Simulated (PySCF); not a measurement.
PySCF input for Al(H)2(F)(AsH3) (AlAsFH₅), SMILES [AsH3].[F][AlH2] (of its parts, which are bonded in the computed structure), neutral, multiplicity 1, C-PCM-ωB97X/def2-SVP. Geometry optimised at B3LYP-D3(BJ)/def2-SVP.

```python
import numpy as np
from pyscf import gto, scf, dft
from pyscf.solvent import pcm

mol = gto.M(
    atom='''
    Al   -0.61361989   -1.53949441    0.00000000
    H    -1.36006308   -1.59834567    1.39761252
    H    -1.36006307   -1.59834568   -1.39761254
    F     1.00817890   -2.00570150    0.00000000
    As    0.02602022    1.08597880   -0.00000000
    H     0.88113489    1.60978285    1.13548276
    H     0.88113490    1.60978285   -1.13548275
    H    -0.99736249    2.20456624   -0.00000001
    ''',
    basis='def2-SVP',
    charge=0,
    spin=0,
    max_memory=1600,
    verbose=3,
)
mf = dft.RKS(mol, xc='wb97x').density_fit(auxbasis='def2-universal-jkfit')
mf.grids.level = 3
mf.conv_tol = 1e-9
mf.max_cycle = 100
mf.kernel()
res = {}
for name, eps in {'water': 78.355, 'dichloromethane': 8.93, 'acetonitrile': 35.688}.items():
    s = mf.PCM()
    s.with_solvent.method, s.with_solvent.eps, s.with_solvent.lebedev_order = 'C-PCM', eps, 29
    s.kernel(mf.make_rdm1())
    res[name] = (s.e_tot, eps, s.dip_moment(), s.mo_energy, s.converged)
    print(f'{name}: electrostatic solvation free energy {(s.e_tot - mf.e_tot) * 627.509474:.3f} kcal/mol')
```

It prints:

```
converged SCF energy = -2580.78068575514

WARN: PCM is an experimental feature. It is still in testing.
Features and APIs may be changed in the future.

converged SCF energy = -2580.79448583254
Dipole moment(X, Y, Z, Debye): -0.15886,  5.22767,  0.00000
water: electrostatic solvation free energy -8.660 kcal/mol

WARN: PCM is an experimental feature. It is still in testing.
Features and APIs may be changed in the future.

converged SCF energy = -2580.79293858055
Dipole moment(X, Y, Z, Debye): -0.16498,  5.10868,  0.00000
dichloromethane: electrostatic solvation free energy -7.689 kcal/mol

WARN: PCM is an experimental feature. It is still in testing.
Features and APIs may be changed in the future.

converged SCF energy = -2580.79424508949
Dipole moment(X, Y, Z, Debye): -0.15983,  5.20895,  0.00000
acetonitrile: electrostatic solvation free energy -8.509 kcal/mol
```

The calculation finished and met its thresholds.
